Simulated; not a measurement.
Fr80+, configuration 1s1.75 2s2 2p3.25 (fractional occupations, a model configuration).

Calculated with a radial shooting solver on a logarithmic mesh with Libxc functionals: scalar-relativistic Kohn-Sham, BLYP, spin-polarised, spherical densities, point nucleus; open shells are filled with parallel spins first (spin-orbit coupling, left out, can overturn this in heavy ions).

Energy parts (hartree):
| part | energy |
|---|---|
| total | -12523.3153 |
| kinetic | 15393.4745 |
| electron-nucleus | -28315.9853 |
| Hartree | 520.7952 |
| exchange-correlation | -121.5997 |

Orbitals (lengths in bohr, moments of r in powers of bohr):
| orbital | occ. | eigenvalue (hartree) | <r> |
|---|---|---|---|
| 1s up | 1 | -4085.327 | 0.01474 |
| 1s down | 0.75 | -4080.186 | 0.01474 |
| 2s up | 1 | -995.6071 | 0.06048 |
| 2s down | 1 | -991.5740 | 0.06059 |
| 2p up | 3 | -893.9270 | 0.05510 |
| 2p down | 0.25 | -889.4099 | 0.05524 |
| 3s up | 0 | -418.3205 | 0.1446 |
| 3s down | 0 | -417.7252 | 0.1455 |
| 3p up | 0 | -388.5609 | 0.1435 |
| 3p down | 0 | -387.9172 | 0.1445 |

The highest occupied level is 2p down at -24202 eV. The density falls to 0.001 e/bohr^3 at r = 0.26 bohr.

Run time: the calculation behind this needed 0.1 s (wall time) on one thread (processor not recorded).
